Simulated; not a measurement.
Consider the formal exchange of groups at a B–Si bond: `B[SiH](F)CC` + `CNCOC` → `BNCOC` + `CC[SiH](C)F`.

Isolated molecules relaxed with PBE0-D4/def2-TZVP; ΔE leaves out vibrations. CBS: MP2 limit from def2 TZ/QZ plus the TZ coupled-cluster correction, frozen cores. DFT in def2-TZVPP. One conformer a species, not always the lowest.

| level | ΔE (eV) |
| --- | --- |
| PBE-D4 | -2.57 |
| ωB97M-V | -2.68 |
| CCSD(T)/def2-TZVPP | -2.61 |
| HF/def2-QZVPP | -2.56 |

Problem. What does CCSD(T)/CBS give? (An estimate is asked.)

Solution. The program gave: -2.62 eV. The listed levels differ from it by 0.05, -0.06, 0.01, 0.06 eV.

Largest T1 diagnostic among the species: 0.012.

In def2-TZVPP, CCSD(T) changes the Hartree–Fock value by −0.05 eV (the triples alone add −0.01 eV) and MP2 changes it by −0.16 eV.

CCSD(T)/CBS has its own doubt, a few kJ/mol and more with outer-core shells, so smaller differences from it don't rank the levels.

Wall-clock times of runs on species here (13 to 14 atoms): PBE-D4/def2-TZVPP single point (4 runs), 1.1 to 3.4 s each; CCSD(T)/def2-TZVPP single point (4 runs), 75 s to 4 min each. They ran on 4 threads of various AMD EPYC and Arm Neoverse processors. The hosts were shared, and the program was a development build.
